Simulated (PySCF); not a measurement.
Isomers of C6H6IN, mass 218.954 u with the commonest isotopes. Method used: PySCF, PBE0-D3(BJ)/def2-SVP geometry optimisation, gas phase, def2 core potentials past Kr. One conformer each, none proved a minimum here; rigid rotors.

Task: Order these by rotational constant C, smallest first.
A. `Nc1cccc(I)c1`
B. `Nc1ccc(I)cc1`
C. `Nc1ccccc1I`

Result: B (448.4 MHz), A (489.5 MHz), C (582.7 MHz).

Task: Order these by rotational constant A, largest first.
A. `Nc1ccccc1I`
B. `c1ccc(I)cc1N`
C. `Nc1ccc(I)cc1`

Result: C (5609 MHz), B (3259 MHz), A (2831 MHz).

Task: Order these by radius of gyration √(Σ m r²/M), smallest first.
A. `Nc1ccccc1I`
B. `NC1=CC=C(I)C=C1`
C. `Nc1cccc(I)c1`

Result: A (1.990 Å), C (2.172 Å), B (2.269 Å).

```csv
SMILES,point group,Ia (u·Å²),Ib (u·Å²),Ic (u·Å²),κ,μa (D),μb (D),μc (D)
Nc1cccc(I)c1,near Cs,155.08,877.73,1032.51,-0.94,2.83,1.09,0.84
Nc1ccccc1I,near Cs,178.49,689.10,867.34,-0.87,0.87,1.54,0.71
Nc1ccc(I)cc1,Cs,90.09,1037.37,1127.17,-0.98,3.62,0.00,0.83
```

Time and hardware: 3 timed runs behind this (PBE0-D3(BJ)/def2-SVP geometry optimisation; inputs of 14 atoms) took 2 to 2.2 min of wall time each, on one thread of various Arm Neoverse and Intel Xeon processors. The hosts were shared with other jobs, which can slow a run.
